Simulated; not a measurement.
```xyz
13

C    -0.5271    2.4293   -1.8046
C    -0.2944    1.2864   -0.9547
N    -0.1096    0.3808   -0.2815
In    0.3191   -1.4756    1.0964
O    -0.5747   -0.7879    2.7409
O     2.3091   -1.3930    0.9926
O    -0.6362   -2.8361   -0.0048
H    -0.8889    2.0953   -2.7780
H    -1.2728    3.0812   -1.3474
H     0.4032    2.9834   -1.9369
H    -1.3976   -1.2518    2.9092
H     2.6884   -1.0947    1.8220
H    -0.0184   -3.4175   -0.4532
```

The species carries charge 0 and has multiplicity 1. In: def2 effective core potential.

(1) List the PBE0/def2-TZVPP orbital energies in eV. (An estimate is asked.)

Answers

(1) Computed: Occupied: -521.24, -521.24, -521.24, -392.96, -281.05, -280.52, -127.37, -83.86, -83.63, -83.63, -27.18, -26.10, -26.00, -26.00, -22.99, -20.54, -20.43, -20.43, -20.23, -20.23, -15.72, -14.14, -14.14, -13.72, -11.92, -11.78, -11.77, -11.00, -11.00, -9.34, -8.10, -8.10, -7.89, -7.55, -7.55. Lowest empty: -0.51, -0.51, -0.43, 0.19, 1.23, 1.24, 1.73, 2.43.
